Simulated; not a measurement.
Reactions of CH9NSi2, SMILES `C[SiH2]N[SiH3]`.

Isolated molecules relaxed with PBE0-D4/def2-TZVP; ΔE leaves out vibrations. CCSD(T)/CBS adds triple-zeta CCSD(T) − MP2 to the extrapolated MP2 energy (def2 sets, frozen cores). This one scheme is used for every species. Functionals use def2-TZVPP. No spin–orbit coupling; open shells (•) take unrestricted orbitals. Elements past krypton have def2 core potentials. For As, Br, Sn outer-core shells are correlated without core-valence functions, which leaves a few kJ/mol of doubt a bond. Scalar relativity is left out up to krypton. One conformer a species, not always the lowest. Close contacts that the SMILES don't draw, and that count in the energies: O···B 1.68 Å in `BCO`.

```csv
reaction,ωB97M-V (kJ/mol),B2PLYP (kJ/mol),CCSD(T)/CBS(def2) (kJ/mol)
`C[SiH2]N[SiH3]` + `OB(O)Cl` → `COB(O)Cl` + `[SiH3]N[SiH3]`,100,96,101
`C[SiH2]N[SiH3]` + HCl → `CCl` + `[SiH3]N[SiH3]`,73,68,73
`C[SiH2]N[SiH3]` + H₂S → `[SiH3]N[SiH2]S` + CH₄,-70,-72,-72
`C[SiH2]N[SiH3]` → `[CH3]`• + `[SiH2]N[SiH3]`•,400,377,396
`C[SiH2]N[SiH3]` + `N[SiH](Cl)Cl` → `C[SiH2]N` + `[SiH3]N[SiH](Cl)Cl`,3,3,2
`C[SiH2]N[SiH3]` + `O[AsH2]` → `C[SiH2][AsH]O` + `N[SiH3]`,34,34,33
`C[SiH2]N[SiH3]` + `BCO` → `C[SiH2]N[SiH2]O` + `BC`,-206,-212,-212
`C[SiH2]N[SiH3]` + `OBO` → `C[SiH2]B(O)O` + `N[SiH3]`,96,97,96
`C[SiH2]N[SiH3]` + `[NH2][SnH3]` → `C[SiH2][NH][SnH3]` + `N[SiH3]`,-2,0,-4
`C[SiH2]N[SiH3]` + HBr → `[SiH3]N[SiH2]Br` + CH₄,-110,-112,-112
```

Largest T1 diagnostic: 0.014, for `[SiH2]N[SiH3]`•.

Wall times of runs on species here (2 to 14 atoms): PBE0-D4/def2-TZVPP single point (26 runs), 0.2 to 10 s each on 2 to 4 threads, plus one NVIDIA H100 GPU for one of the runs; PBE0-D4/def2-TZVP vibrational analysis (19 runs), 1.5 s to 4 min each on 2 to 4 threads. They ran on various AMD EPYC, Arm Neoverse and Intel Xeon processors (where recorded). Some hosts and some GPUs were shared, and the program was a development build.
